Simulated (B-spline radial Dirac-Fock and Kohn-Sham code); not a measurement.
## Kohn-Sham estimates against Dirac-Fock for the levels of Pa⁴⁺

System: the Pa⁴⁺ ion, [Rn] 5f1.

The density-functional columns are spherical, spin-unpolarised Dirac-Kohn-Sham results without Breit or QED terms: −ε is minus the orbital energy of the initial state and ΔSCF the difference of two total energies. The reference in the last column comes from Dirac-Fock ΔSCF + Breit + QED. All numbers are from a radial B-spline solver, in eV; a selection of levels is shown. For the 1s level of heavy atoms much of the gap between ΔSCF and the reference is the Breit and QED part, -708.1 eV here; for other levels the error of the functional can be larger.

| level | LDA −ε | LDA ΔSCF | PBE −ε | PBE ΔSCF | Dirac-Fock |
| --- | --- | --- | --- | --- | --- |
| K (1s) | 112583.7 | 113342.0 | 112666.7 | 113427.9 | 112639.2 |
| L1 (2s) | 20973.6 | 21120.7 | 20987.0 | 21133.7 | 21160.2 |
| L2 (2p1/2) | 20243.9 | 20436.1 | 20250.6 | 20442.6 | 20359.1 |
| L3 (2p3/2) | 16622.7 | 16773.3 | 16625.7 | 16776.0 | 16776.5 |
| M1 (3s) | 5302.3 | 5348.5 | 5305.9 | 5351.9 | 5418.5 |
| M2 (3p1/2) | 4965.3 | 5015.3 | 4966.8 | 5016.7 | 5057.4 |
| M3 (3p3/2) | 4133.6 | 4176.9 | 4134.1 | 4177.3 | 4227.0 |
| M4 (3d3/2) | 3587.9 | 3639.9 | 3587.7 | 3639.6 | 3656.7 |
| M5 (3d5/2) | 3418.0 | 3467.7 | 3417.7 | 3467.3 | 3489.6 |
| N1 (4s) | 1368.2 | 1390.1 | 1369.9 | 1391.8 | 1438.0 |
| N2 (4p1/2) | 1216.0 | 1238.0 | 1216.8 | 1238.8 | 1275.4 |
| N3 (4p3/2) | 1000.1 | 1020.3 | 1001.0 | 1021.1 | 1058.2 |
| N4 (4d3/2) | 754.4 | 774.7 | 754.6 | 774.8 | 797.8 |
| N5 (4d5/2) | 714.6 | 734.4 | 714.7 | 734.5 | 757.8 |
| N6 (4f5/2) | 391.7 | 412.1 | 391.2 | 411.6 | 413.7 |
| N7 (4f7/2) | 381.4 | 401.5 | 381.0 | 401.1 | 403.7 |
| O1 (5s) | 331.1 | 343.1 | 330.8 | 342.9 | 358.4 |
| O2 (5p1/2) | 272.2 | 283.9 | 271.8 | 283.5 | 293.6 |
| O3 (5p3/2) | 221.5 | 232.4 | 221.5 | 232.3 | 243.5 |
| O4 (5d3/2) | 134.8 | 144.8 | 134.6 | 144.6 | 145.2 |
| O5 (5d5/2) | 127.3 | 137.1 | 127.2 | 136.9 | 137.7 |
| O6,7 (5f) | 38.01 | 45.43 | 37.74 | 45.14 | 42.76 |
| P1 (6s) | 81.27 | 88.27 | 80.94 | 87.91 | 90.25 |
| P2 (6p1/2) | 63.68 | 70.19 | 63.36 | 69.85 | 68.71 |
| P3 (6p3/2) | 54.44 | 60.39 | 54.22 | 60.15 | 59.14 |

Q: Order the estimates of the K (1s) level by their distance from the Dirac-Fock value, nearest first.
A. LDA −ε
B. PBE −ε
C. LDA ΔSCF
D. PBE ΔSCF

A: B (27.5 eV), A (55.4 eV), C (702.8 eV), D (788.7 eV).

An eigenvalue near the reference for a deep level is a cancellation of errors: it lacks relaxation, carries self-interaction and omits Breit and QED terms.

Values without a named source are computed, but for edge energies of neutral atoms, which are taken from tables.
